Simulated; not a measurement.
Spin states of [MnO]+, started linear. Each multiplicity (1, 3, 5, 7) was relaxed separately from this start (or a copy with other small noise):

```xyz
2

Mn     0.0156     0.0035    -0.9213
O     -0.0156    -0.0035     0.9213
```

Charge 1. Energies are electronic, without zero-point terms. Only these multiplicities were tried. The multiplicity alone is fixed; the spatial state is the one that the search reached.

Results with PBE0/def2-TZVP (unrestricted):

| state | ΔE (kcal/mol) | <S²> | point group | bonding | Hessian |
|---|---|---|---|---|---|
| broken-symmetry M_S = 0 state | 43.9 | 1.66 | C∞v | same bonds | minimum |
| triplet | 34.9 | 3.31 | C∞v | same bonds | minimum |
| quintet | 0.0 | 6.83 | C∞v | same bonds | minimum |
| septet | 10.2 | 12.02 | C∞v | same bonds | minimum |

- broken-symmetry M_S = 0 state: Bond lengths (Å): Mn1–O2 1.508.
- triplet: Bonds (Å): Mn1–O2 1.627.
- quintet: Bond lengths (Å): Mn1–O2 1.736.
- septet: Bonds (Å): Mn1–O2 1.837.

broken-symmetry M_S = 0 state: With <S²> = 1.66, this M_S = 0 solution mixes singlet and higher spin states and is not a pure singlet.
triplet: <S²> is 3.31 against 2.00 for a pure state, so the energy is that of a mixture of spin states.
quintet: <S²> is 6.83 against 6.00 for a pure state, so the energy is that of a mixture of spin states.
